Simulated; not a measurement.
Es71+, 28 electrons, occupied as [Ar] 3d10. Method: scalar-relativistic Kohn-Sham, BLYP, spin-polarised, spherical densities, finite nucleus; Fermi nuclear charge, rms radius 5.85 fm (estimated from 0.836 A^(1/3) + 0.57 fm); computed with a radial shooting solver on a logarithmic mesh with Libxc functionals.

Normalised radial functions P(r) = r R(r), r in bohr:

r              2p       3s      3d
0.0005648  0.0213   0.5094  0.0000
0.0006317  0.0254   0.5466  0.0000
0.0007009  0.0299   0.5829  0.0001
0.000784   0.0357   0.6239  0.0001
0.0008699  0.0420   0.6636  0.0001
0.000973   0.0501   0.7081  0.0001
0.00108    0.0590   0.7509  0.0002
0.001198   0.0695   0.7949  0.0003
0.00134    0.0828   0.8433  0.0003
0.001487   0.0974   0.8890  0.0004
0.001663   0.1160   0.9384  0.0006
0.001845   0.1363   0.9840  0.0008
0.002064   0.1622   1.0320  0.0010
0.00229    0.1905   1.0747  0.0014
0.002541   0.2236   1.1147  0.0018
0.002842   0.2655   1.1536  0.0024
0.003154   0.3111   1.1844  0.0031
0.003528   0.3686   1.2102  0.0042
0.003914   0.4308   1.2255  0.0055
0.004378   0.5089   1.2305  0.0074
0.004858   0.5929   1.2222  0.0097
0.00539    0.6895   1.1992  0.0126
0.006029   0.8092   1.1554  0.0169
0.00669    0.9364   1.0943  0.0220
0.007483   1.0923   1.0039  0.0293
0.008303   1.2558   0.8948  0.0381
0.009287   1.4533   0.7480  0.0504
0.01031    1.6569   0.5833  0.0653
0.01143    1.8800   0.3909  0.0844
0.01279    2.1408   0.1538  0.1108
0.01419    2.3999  -0.0914  0.1421
0.01587    2.6932  -0.3772  0.1849
0.01761    2.9735  -0.6554  0.2350
0.0197     3.2761  -0.9577  0.3026
0.02186    3.5486  -1.2275  0.3802
0.02426    3.8023  -1.4716  0.4746
0.02713    4.0408  -1.6854  0.5977
0.0301     4.2163  -1.8181  0.7341
0.03367    4.3402  -1.8675  0.9068
0.03736    4.3818  -1.8075  1.0917
0.04179    4.3359  -1.6129  1.3163
0.04637    4.2026  -1.3039  1.5459
0.05145    3.9811  -0.8737  1.7906
0.05755    3.6503  -0.2907  2.0620
0.06386    3.2708   0.3333  2.3098
0.07142    2.8062   1.0481  2.5562
0.07925    2.3480   1.6991  2.7492
0.08864    1.8564   2.3228  2.8986
0.09836    1.4279   2.7744  2.9663
0.1091     1.0477   3.0601  2.9527
0.1221     0.7080   3.1548  2.8394
0.1355     0.4633   3.0442  2.6440
0.1515     0.2731   2.7397  2.3484
0.1681     0.1552   2.3327  2.0150
0.188      0.0773   1.8281  1.6230
0.2086     0.0369   1.3598  1.2588
0.2315     0.0160   0.9413  0.9222
0.259      0.0057   0.5804  0.6144
0.2873     0.0020   0.3391  0.3916
0.3214     0.0005   0.1712  0.2208
0.3566     0.0001   0.0815  0.1184
0.3989     0.0000   0.0324  0.0545
0.4426     0.0000   0.0121  0.0238

2p: eigenvalue -26426 eV, 0 radial nodes, <r> = 0.0486 bohr, 90 % of the charge inside 0.0796 bohr. 3s: eigenvalue -11457.3 eV, 2 radial nodes at r = 0.0137, 0.0605 bohr, <r> = 0.130 bohr, 90 % of the charge inside 0.190 bohr. 3d: eigenvalue -8988.6 eV, 0 radial nodes, <r> = 0.122 bohr, 90 % of the charge inside 0.187 bohr.

Cost: the run behind this took 0.19 s of wall time on one thread (processor not recorded).
